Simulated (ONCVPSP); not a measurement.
Pseudopotential generation for lutetium: ONCV, PBE, scalar-relativistic.

The input file (ONCVPSP 4.0.1):

```
# ATOM AND REFERENCE CONFIGURATION
# atsym  z   nc   nv     iexc    psfile
  Lu 71.00    9    6        4      upf
#
#   n    l    f
    1    0    2.00
    2    0    2.00
    2    1    6.00
    3    0    2.00
    3    1    6.00
    3    2   10.00
    4    0    2.00
    4    1    6.00
    4    2   10.00
    4    3   14.00
    5    0    2.00
    5    1    6.00
    5    2    1.00
    6    0    1.50
    6    1    0.50
#
# PSEUDOPOTENTIAL AND OPTIMIZATION
# lmax
    3
#
#   l,   rc,      ep,       ncon, nbas, qcut
    0    1.90    0.00    4    7    8.10
    1    1.85    0.00    4    8    9.40
    2    3.15    0.00    4    9    5.30
    3    1.00    0.00    4    8   17.90
#
# LOCAL POTENTIAL
# lloc, lpopt,  rc(5),   dvloc0
    4    5    0.65    0.00
#
# VANDERBILT-KLEINMAN-BYLANDER PROJECTORs
# l, nproj, debl
    0    2    2.80
    1    2    3.90
    2    3    3.10
    3    2    1.40
#
# MODEL CORE CHARGE
# icmod, fcfact, rcfact
    0    0.00    0.00
#
# LOG DERIVATIVE ANALYSIS
# epsh1, epsh2, depsh
   -4.00    5.00    0.02
#
# OUTPUT GRID
# rlmax, drl
    6.00    0.01
#
# TEST CONFIGURATIONS
# ncnf
    4
# nvcnf
#   n    l    f
    6
    4    3   14.00
    5    0    2.00
    5    1    6.00
    5    2    1.00
    6    0    2.00
    6    1    0.00
#
    6
    4    3   14.00
    5    0    2.00
    5    1    6.00
    5    2    1.00
    6    0    1.00
    6    1    0.00
#
    6
    4    3   14.00
    5    0    2.00
    5    1    6.00
    5    2    1.00
    6    0    0.00
    6    1    0.00
#
    6
    4    3   13.00
    5    0    2.00
    5    1    6.00
    5    2    0.00
    6    0    0.00
    6    1    0.00
#
```

Command:

```bash
oncvpsp.x < Lu.dat > Lu.out
```

Resulting log (shortened: citation, most of the input echo, consistency checks and plot data are left out):

```
ONCVPSP  (Optimized Norm-Conservinng Vanderbilt PSeudopotential)
scalar-relativistic version 4.0.1

#   n    l    f        energy (Ha)
    1    0    2.00    -2.3242957E+03
    2    0    2.00    -3.9566936E+02
    2    1    6.00    -3.4805450E+02
    3    0    2.00    -8.9688853E+01
    3    1    6.00    -7.5402833E+01
    3    2   10.00    -5.8264845E+01
    4    0    2.00    -1.7876561E+01
    4    1    6.00    -1.3189969E+01
    4    2   10.00    -7.0798957E+00
    4    3   14.00    -3.8082269E-01
    5    0    2.00    -2.2713225E+00
    5    1    6.00    -1.1908303E+00
    5    2    1.00    -8.4916738E-02
    6    0    1.50    -1.8742486E-01
    6    1    0.50    -6.1665107E-02

Reference configufation results
  iterations    36
  all-electron total energy (Ha)   -1.45632824D+04

Begin loop to  construct optimized pseudo wave functions
and semi-local pseudopoentials for all angular momenta

Calculating optimized projector #   1

 for l=   0

    Fraction of norm inside rc  0.952180
    Optimizing pswf for qcut=   8.11 a_B^-1,  ecut=  32.89 Ha
    Residual kinetic energy error=  7.44D-08 Ha

    Energy error per electron        Cutoff
         Ha          eV             Ha
         0.01000     0.27211       14.72
         0.00100     0.02721       19.44
         0.00010     0.00272       23.33
         0.00001     0.00027       26.61

Calculating optimized projector #   2

 for l=   0

    Fraction of norm inside rc  0.057596
    Optimizing pswf for qcut=   8.11 a_B^-1,  ecut=  32.89 Ha
    Residual kinetic energy error=  1.66D-08 Ha

    Energy error per electron        Cutoff
         Ha          eV             Ha
         0.01000     0.27211       10.77
         0.00100     0.02721       16.99
         0.00010     0.00272       21.62
         0.00001     0.00027       25.46

Calculating optimized projector #   1

 for l=   1

    Fraction of norm inside rc  0.838212
    Optimizing pswf for qcut=   9.41 a_B^-1,  ecut=  44.27 Ha
    Residual kinetic energy error=  1.22D-08 Ha

    Energy error per electron        Cutoff
         Ha          eV             Ha
         0.01000     0.27211       15.20
         0.00100     0.02721       22.45
         0.00010     0.00272       28.02
         0.00001     0.00027       32.61

Calculating optimized projector #   2

 for l=   1

    Fraction of norm inside rc  0.023387
    Optimizing pswf for qcut=   9.41 a_B^-1,  ecut=  44.27 Ha
    Residual kinetic energy error=  3.99D-10 Ha

    Energy error per electron        Cutoff
         Ha          eV             Ha
         0.01000     0.27211        4.55
         0.00100     0.02721       14.24
         0.00010     0.00272       22.49
         0.00001     0.00027       28.27

   Wellstate for l =  2  n =  9
     eigenvalue =   3.0151
     asymptotic potential =   3.5151
     half-point radius =  5.7112

   Wellstate for l =  2  n = 11
     eigenvalue =   6.1151
     asymptotic potential =   6.6151
     half-point radius =  5.4928

Calculating optimized projector #   1

 for l=   2

    Fraction of norm inside rc  0.674875
    Optimizing pswf for qcut=   5.31 a_B^-1,  ecut=  14.08 Ha
    Residual kinetic energy error=  2.86D-08 Ha

    Energy error per electron        Cutoff
         Ha          eV             Ha
         0.01000     0.27211        6.30
         0.00100     0.02721        8.34
         0.00010     0.00272       10.16
         0.00001     0.00027       11.38

Calculating optimized projector #   2

 for l=   2

    Fraction of norm inside rc  0.160191
    Optimizing pswf for qcut=   5.31 a_B^-1,  ecut=  14.08 Ha
    Residual kinetic energy error=  3.04D-06 Ha

    Energy error per electron        Cutoff
         Ha          eV             Ha
         0.01000     0.27211        9.01
         0.00100     0.02721       10.95
         0.00010     0.00272       12.45
         0.00001     0.00027       14.01

Calculating optimized projector #   3

 for l=   2

    Fraction of norm inside rc  0.128788
    Optimizing pswf for qcut=   5.31 a_B^-1,  ecut=  14.08 Ha
    Residual kinetic energy error=  8.88D-04 Ha

    Energy error per electron        Cutoff
         Ha          eV             Ha
         0.01000     0.27211       11.16
         0.00100     0.02721       14.08
         0.00010     0.00272       27.91
         0.00001     0.00027       47.10

   Wellstate for l =  3  n =  5
     eigenvalue =   1.0192
     asymptotic potential =   1.5192
     half-point radius =  3.4891

Calculating optimized projector #   1

 for l=   3

    Fraction of norm inside rc  0.812551
    Optimizing pswf for qcut=  17.88 a_B^-1,  ecut= 159.90 Ha
    Residual kinetic energy error=  7.28D-06 Ha

    Energy error per electron        Cutoff
         Ha          eV             Ha
         0.01000     0.27211      118.96
         0.00100     0.02721      134.38
         0.00010     0.00272      146.35
         0.00001     0.00027      159.04

Calculating optimized projector #   2

 for l=   3

    Fraction of norm inside rc  0.037632
    Optimizing pswf for qcut=  17.88 a_B^-1,  ecut= 159.90 Ha
    Residual kinetic energy error=  1.04D-06 Ha

    Energy error per electron        Cutoff
         Ha          eV             Ha
         0.01000     0.27211       99.56
         0.00100     0.02721      120.91
         0.00010     0.00272      137.17
         0.00001     0.00027      149.33

Construct Vanderbilt / Kleinmman-Bylander projectors

B matrix Hermiticity error, ll=   0
   1   2    2.1451E-04

  Orthonormal projector coefficients  2.5908E+01  2.1405E+00

B matrix Hermiticity error, ll=   1
   1   2    6.4893E-05

  Orthonormal projector coefficients  1.9828E+01  1.1200E+00

B matrix Hermiticity error, ll=   2
   1   2   -1.0777E-04
   1   3   -2.8006E-04
   2   3   -1.4555E-04

  Orthonormal projector coefficients -7.0588E+00  6.7062E+00 -1.7695E-01

B matrix Hermiticity error, ll=   3
   1   2    2.9996E-04

  Orthonormal projector coefficients -1.6624E+01 -7.5826E+00

Pseudoatom total energy -266.134731

Diagnostic tests using Vanderbilt-Kleinman-Bylander pseudopotentials
  1 or more projectors used as specified by nproj input data

   l    rcore       rmatch      e in        delta e   norm test  slope test

   0   1.9058527   1.9637186  -2.2713225   0.0000020   1.0001741   1.0001657
   0   1.9058527   1.9637186  -0.1874249   0.0000023   1.0000317   1.0000257

   1   1.8607902   1.9172879  -1.1908303  -0.0000010   1.0001246   1.0001346
   1   1.8607902   1.9172879  -0.0616651   0.0000014   1.0000479   1.0000382

   2   3.1500665   3.2457093  -0.0849167  -0.0000001   1.0000269   1.0000278
   2   3.1500665   3.2457093   3.0150833   0.0000235   1.0001061   1.0001061
   2   3.1500665   3.2457093   6.1150833   0.0000164   1.0000980   1.0000980

   3   1.0048596   1.0353694  -0.3808227   0.0000052   1.0004302   1.0004007
   3   1.0048596   1.0353694   1.0191773  -0.0000199   1.0007163   1.0007163

 Testing for bound ghosts
   n   l    E NL Schr. Eq   E Basis Diag.   E Cutoff

       0                      -27.527876     52.45  WARNING - GHOST(-)
   1   0       -2.271320       -2.271228     52.45
   2   0       -0.187423       -0.145082     52.45

       1                       -8.636609     87.64  WARNING - GHOST(-)
   2   1       -1.190831       -1.190807     87.64
   3   1       -0.061664        0.073289     87.64

       2                       -7.555242     55.84  WARNING - GHOST(-)
   3   2       -0.084917       -0.084092     55.84

   4   3       -0.380817       -0.376514    385.17

 Testing for highly-localized positive-energy ghosts
       l    <radius>/rc     E Basis Diag.   E Cutoff

Test configuration 0

   n   l     f        eae           eps        diff
   1   0  2.0000-2324.29567772
   2   0  2.0000 -395.66936451
   2   1  6.0000 -348.05450061
   3   0  2.0000  -89.68885341
   3   1  6.0000  -75.40283341
   3   2 10.0000  -58.26484523
   4   0  2.0000  -17.87656094
   4   1  6.0000  -13.18996893
   4   2 10.0000   -7.07989573
   4   3 14.0000   -0.38082269   -0.38081748    5.21D-06
   5   0  2.0000   -2.27132251   -2.27132049    2.02D-06
   5   1  6.0000   -1.19083032   -1.19083134   -1.03D-06
   5   2  1.0000   -0.08491674   -0.08491683   -8.79D-08
   6   0  1.5000   -0.18742486   -0.18742255    2.31D-06
   6   1  0.5000   -0.06166511   -0.06166370    1.41D-06

    Total energies and differences
      AE_ref= -1.45632824D+04  AE_tst= -1.45632824D+04  dif=  0.00D+00
      PS_ref= -2.66134731D+02  PS_tst= -2.66134731D+02  dif=  9.61D-12
      PSP excitation error= -9.61D-12

Test configuration 1

   n   l     f        eae           eps        diff
   1   0  2.0000-2324.26820613
   2   0  2.0000 -395.64221708
   2   1  6.0000 -348.02734846
   3   0  2.0000  -89.66179606
   3   1  6.0000  -75.37577554
   3   2 10.0000  -58.23778677
   4   0  2.0000  -17.84942303
   4   1  6.0000  -13.16281919
   4   2 10.0000   -7.05274527
   4   3 14.0000   -0.35366993   -0.35330237    3.68D-04
   5   0  2.0000   -2.24388440   -2.24379276    9.16D-05
   5   1  6.0000   -1.16354316   -1.16350830    3.49D-05
   5   2  1.0000   -0.06429442   -0.06429316    1.26D-06
   6   0  2.0000   -0.17122821   -0.17122023    7.98D-06

    Total energies and differences
      AE_ref= -1.45632824D+04  AE_tst= -1.45633443D+04  dif= -6.19D-02
      PS_ref= -2.66134731D+02  PS_tst= -2.66196612D+02  dif= -6.19D-02
      PSP excitation error=  9.96D-06

Test configuration 2

   n   l     f        eae           eps        diff
   1   0  2.0000-2324.51635311
   2   0  2.0000 -395.88900639
   2   1  6.0000 -348.27421229
   3   0  2.0000  -89.90819034
   3   1  6.0000  -75.62217856
   3   2 10.0000  -58.48417305
   4   0  2.0000  -18.09594391
   4   1  6.0000  -13.40936529
   4   2 10.0000   -7.29926503
   4   3 14.0000   -0.60010037   -0.60084930   -7.49D-04
   5   0  2.0000   -2.49061525   -2.49098761   -3.72D-04
   5   1  6.0000   -1.41031480   -1.41053981   -2.25D-04
   5   2  1.0000   -0.28920603   -0.28930210   -9.61D-05
   6   0  1.0000   -0.37522948   -0.37524908   -1.96D-05

    Total energies and differences
      AE_ref= -1.45632824D+04  AE_tst= -1.45630736D+04  dif=  2.09D-01
      PS_ref= -2.66134731D+02  PS_tst= -2.65925838D+02  dif=  2.09D-01
      PSP excitation error= -5.43D-05

Test configuration 3

   n   l     f        eae           eps        diff
   1   0  2.0000-2324.81237825
   2   0  2.0000 -396.18303970
   2   1  6.0000 -348.56837581
   3   0  2.0000  -90.20111884
   3   1  6.0000  -75.91512588
   3   2 10.0000  -58.77716856
   4   0  2.0000  -18.38923957
   4   1  6.0000  -13.70277486
   4   2 10.0000   -7.59274822
   4   3 14.0000   -0.89339711   -0.89552615   -2.13D-03
   5   0  2.0000   -2.78461510   -2.78550107   -8.86D-04
   5   1  6.0000   -1.70270275   -1.70327968   -5.77D-04
   5   2  1.0000   -0.55354634   -0.55369973   -1.53D-04

    Total energies and differences
      AE_ref= -1.45632824D+04  AE_tst= -1.45625856D+04  dif=  6.97D-01
      PS_ref= -2.66134731D+02  PS_tst= -2.65437598D+02  dif=  6.97D-01
      PSP excitation error= -3.00D-04

Test configuration 4

psatom: WARNING lschvkbb convergence error n,l,iter=   3   2   3
ea(ii),et,emin,emax -8.491683E-02 -9.340851E-02 -9.340851E-02 -9.340851E-02
run_config: WARNING for fully non-local PS atom, stg. 1
 WARNING no output for configuration 5
```

Note: ghosts flagged at negative energy: s at -749.1 eV, p at -235.0 eV, d at -205.6 eV; no localised positive-energy state flagged. A true bound ghost makes a file unfit for plane-wave use.

The run took about 4.8 s on one core of a shared server CPU.
